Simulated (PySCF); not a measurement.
trans-butane (C4H10), singlet, at a GFN2-xTB geometry. Base run: DF-BLYP/aug-cc-pVDZ (PySCF).

PySCF was given this input:
```python
from pyscf import gto, scf, dft
import numpy

mol = gto.M(
    atom='''
C     0.699727    1.812145   -0.011762
C     0.706754    0.288539    0.002899
C    -0.706754   -0.288539   -0.002899
C    -0.699727   -1.812145    0.011762
H     1.715451    2.200964   -0.007348
H    -1.715451   -2.200964    0.007348
H     0.180119    2.199633    0.862117
H     0.194253    2.182731   -0.901124
H    -0.194253   -2.182731    0.901124
H    -0.180119   -2.199633   -0.862117
H     1.249124   -0.080315   -0.870905
H     1.234992   -0.063414    0.892195
H    -1.234992    0.063414   -0.892195
H    -1.249124    0.080315    0.870905
''',
    basis='aug-cc-pvdz',
    charge=0,
    spin=0,
    verbose=4,
)
print('smallest overlap eigenvalue', numpy.linalg.eigvalsh(mol.intor('int1e_ovlp'))[0])

mf = dft.RKS(mol)
mf.xc = 'blyp'
mf = mf.density_fit(auxbasis='def2-universal-jkfit')
mf.kernel()
mf.analyze()
```

Variants of this job, named by their change (the threshold rows call `scf.addons.remove_linear_dep_(mf, threshold=t, lindep=t)`, with both arguments set to the value shown):

| change | ΔE vs base (mEh) | basis functions | orbitals kept | SCF cycles | outcome |
|---|---|---|---|---|---|
| base | 0.000 | 182 | 182 | 9 | converged |
| cart = on | -3.300 | 190 | 190 | 9 | converged |
| remove_linear_dep_ threshold = 1e-2 | - | 182 | - | 50 | not converged |
| remove_linear_dep_ threshold = 1e-8 | 0.000 | 182 | 182 | 9 | converged |
| remove_linear_dep_ threshold = 1e-6 | 0.000 | 182 | 182 | 9 | converged |
| remove_linear_dep_ threshold = 1e-5 | 0.000 | 182 | 182 | 9 | converged |
| remove_linear_dep_ threshold = 1e-4 | - | 182 | - | 50 | not converged |
| remove_linear_dep_ threshold = 1e-3 | - | 182 | - | 50 | not converged |
